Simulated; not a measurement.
Values are calculated unless marked as measured or tabulated.
Species: the curium ion Cm2+. Configuration: [Rn] 5f8. Level of theory: scalar-relativistic Kohn-Sham, r2SCAN, spin-polarised, spherical densities, finite nucleus; open shells are filled with parallel spins first (spin-orbit coupling, left out, can overturn this in heavy ions); meta-GGA in the generalised Kohn-Sham scheme; Fermi nuclear charge, rms radius 5.8153 fm (a radial shooting solver on a logarithmic mesh with Libxc functionals). Some entries of the table are withheld. Estimate them.

orbital,occ.,eigenvalue (hartree),<1/r> (bohr^-1),r(max) (bohr)
1s down,1,-4735.221,132.6,0.007508
1s up,1,-4735.220,132.6,0.007508
2s down,1,-901.8795,31.31,0.04517
2s up,1,-901.8792,31.31,0.04517
2p up,3,-737.9634,25.51,0.03908
2p down,3,-737.9634,25.52,0.03908
3s up,1,-231.7498,11.51,0.1282
3s down,1,-231.7140,11.51,0.1281
3p up,3,-186.5592,9.888,0.1320
3p down,3,-186.5216,9.889,0.1320
3d up,5,-149.7138,9.116,0.1083
3d down,5,-149.6853,9.116,0.1082
4s up,1,-61.16291,5.030,0.2848
4s down,1,-61.14639,5.028,0.2849
4p up,3,-46.37572,4.383,0.3062
4p down,3,-46.36545,4.381,0.3063
4d up,5,-32.28684,3.955,0.3090
4d down,5,-32.27386,3.954,0.3090
4f up,7,-17.71218,3.612,0.2668
4f down,7,-17.68310,3.611,0.2669
5s up,1,-14.24669,2.283,0.5874
5s down,1,-14.14655,2.294,0.5859
5p up,3,-9.62218,1.960,0.6539
5p down,3,-9.48110,1.972,0.6517
5d up,5,-4.92064,1.640,0.7329
5d down,5,-4.74693,1.650,0.7300
6s up,1,-2.53476,0.9764,1.241
6s down,1,-2.39125,0.9567,1.250
6p up,3,-1.42718,0.7672,1.493
6p down,3,-1.33183,0.7453,1.513
5f up,7,-0.66988,1.076,(1)
5f down,1,-0.50540,1.041,(2)

Answer. 
(1) 5f up r(max) (bohr): 0.9239
(2) 5f down r(max) (bohr): 0.9253

The calculation behind this took 0.22 s of wall time on one thread (processor not recorded).
